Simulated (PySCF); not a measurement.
Intended: CHNO, triplet, geometry from GFN2-xTB (a higher spin typed on purpose: for a closed-shell molecule this is an excited state), PBE0/cc-pVDZ, IEF-PCM(water) (PySCF).

PySCF was given this input:
```python
from pyscf import gto, scf, dft, solvent

mol = gto.M(
    atom='''
N    -1.09482729    0.24856014    0.20153850
C     0.11772652   -0.30489478    0.21086626
O     1.09211264    0.03411210   -0.43682729
H    -1.77946918   -0.18344909    0.81865126
''',
    basis='cc-pvdz',
    spin=2,
    verbose=3,
)

mf = dft.UKS(mol)
mf.xc = 'pbe0'
mf = mf.PCM()
mf.with_solvent.method = 'IEF-PCM'
mf.with_solvent.eps = 1.78
mf.kernel()
```

The log (banner, timings and long lists left out):

```
WARN: PCM is an experimental feature. It is still in testing.
Features and APIs may be changed in the future.

converged SCF energy = -168.374696696384  <S^2> = 2.0204863  2S+1 = 3.0136266
```

### Question
Why isn't this the intended calculation, and what should change?

### Answer
The optical dielectric constant of water was typed for the static one. The run ends without an error, but with the wrong result: -168.37470 Eh against -168.37979 Eh for the correct input (3.20 kcal/mol). Mend: 78.3553.
```diff
 mf.with_solvent.method = 'IEF-PCM'
-mf.with_solvent.eps = 1.78
+mf.with_solvent.eps = 78.3553
 mf.kernel()
```
